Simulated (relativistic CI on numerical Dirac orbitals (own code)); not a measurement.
Computed by Dirac-Coulomb-Breit CI, separate exchange-only KLI orbitals for each configuration, a model potential for QED, unscaled Slater integrals (own radial code, finite nucleus).

The strongest absorption lines from the ground level of an ion, among the configurations computed and to levels below about 1790 eV (vacuum wavelength in Å, gf): 8.9447 (0.14), 10.929 (0.66), 25.453 (2.1), 42.358 (1.5), 59.097 (0.025).

Task: Which ion is it?
A. Ac53+
B. Ac51+
C. Ac55+
D. At49+

Result: A. Ac53+ has 36 electrons and the ground level 4s2 4p6 1S_0; the strongest line goes to 4s2 4p5 4d 1P°_1. The pattern of lines fixes the number of electrons, and along that sequence the line energies rise steadily with the charge (about as its square where n changes within one kind of shell, about linearly where n is kept but much faster in heavy ions where fine structure, which grows about as Z⁴, sets the gap, and irregularly where shells cross), which fixes Z. Configurations outside the model, such as inner-shell arrays, can give stronger lines. At this charge energies of transitions that change n are usually good to better than 1 %, and those within a shell (Δn = 0) to a few per cent.

LS names give the leading component of a level, which can be under half, so a name can repeat, a term be missing and a line seem to break the LS rules.

Time and hardware: the run behind this needed 1.6 s (wall time) on one thread of Intel Xeon 6975P-C (Granite Rapids). The host was shared, so the time is rough.
